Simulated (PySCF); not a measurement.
## Distorted geometries of La(CH3)3

La(CH3)3 (singlet). PySCF 2.14.0, RKS B3LYP, La lcecp-1-SVP with ECP46, C def2-SVP, H def2-SVP; non-relativistic Hamiltonian with scalar-relativistic core potentials where named; density fitting; no spin-orbit coupling. Relaxed geometry:

```xyz
13

La    0.0000    0.0000   -0.9489
C     2.3086    0.0038    0.0329
H     3.1060    0.2129   -0.7107
H     2.4066    0.7781    0.8197
H     2.5640   -0.9651    0.5063
C    -1.1576    1.9974    0.0329
H    -1.7374    2.5835   -0.7107
H    -1.8771    1.6951    0.8197
H    -0.4461    2.7030    0.5063
C    -1.1510   -2.0012    0.0329
H    -1.3686   -2.7963   -0.7107
H    -0.5294   -2.4732    0.8197
H    -2.1178   -1.7379    0.5063
```

Task: Order these distorted geometries by energy above the relaxed one, lowest first.
A.
```xyz
13

La    0.0332    0.0867   -1.0519
C     2.3040   -0.1408   -0.0625
H     3.1764    0.2164   -0.6044
H     2.4227    0.8329    0.7691
H     2.6784   -0.8902    0.5226
C    -1.1850    1.9837    0.0401
H    -1.7720    2.4927   -0.7205
H    -1.8656    1.7369    0.7801
H    -0.4259    2.7869    0.5818
C    -1.2715   -2.0029    0.0834
H    -1.2586   -2.8055   -0.7387
H    -0.7374   -2.4768    0.9262
H    -2.0987   -1.8200    0.4702
```
B.
```xyz
13

La   -0.0845    0.1162   -0.9231
C     2.2948    0.0163    0.0435
H     3.0024    0.1422   -0.8085
H     2.4782    0.8414    0.8475
H     2.5963   -1.0206    0.5582
C    -1.2390    2.0671   -0.0263
H    -1.7392    2.6068   -0.6835
H    -1.7402    1.7079    0.7416
H    -0.3799    2.6978    0.5114
C    -1.1909   -2.0036    0.1201
H    -1.4043   -2.8892   -0.7076
H    -0.4856   -2.4580    0.8225
H    -2.1080   -1.8245    0.4997
```
C.
```xyz
13

La   -0.0673   -0.0825   -0.6303
C     2.0351   -0.0490    0.0647
H     3.3591    0.0644   -0.5510
H     2.4568    0.7511    0.8300
H     2.5992   -0.8056    0.3879
C    -1.0072    1.8779    0.0754
H    -1.7471    2.8193   -1.0893
H    -2.1321    1.7201    0.6622
H    -0.3180    2.5934    0.4914
C    -1.1570   -2.2903   -0.0840
H    -1.4518   -2.6199   -0.6432
H    -0.4464   -2.4177    0.9613
H    -2.1232   -1.5613    0.5203
```

Result: B (1.41 eV), A (1.91 eV), C (12.70 eV).

Task: Which forces (eV/Å) act in the one that lies 1.91 eV up?

Result: 
```
La  -0.60 -1.00  0.91
C   -0.60  5.28  0.79
H    0.56 -0.09 -1.11
H   -0.91 -2.16 -1.65
H    0.90 -2.89  1.86
C    3.78  1.89 -0.23
H   -0.20  0.66 -0.58
H   -1.75 -0.90  2.07
H   -1.69 -1.62 -1.40
C    9.27 -1.87 -4.56
H   -0.52  0.78  0.85
H    0.60  0.07 -0.08
H   -8.85  1.85  3.12
```
Forces carry noise of the integration grid, about 0.01 to 0.03 eV/Å.

Timing: 4 timed runs behind this (inputs of 13 atoms) took 4.7 s to 1.8 min of wall time each, on 2 threads of AMD EPYC 9R45 (Zen 5). The hosts were shared, so the times are rough.
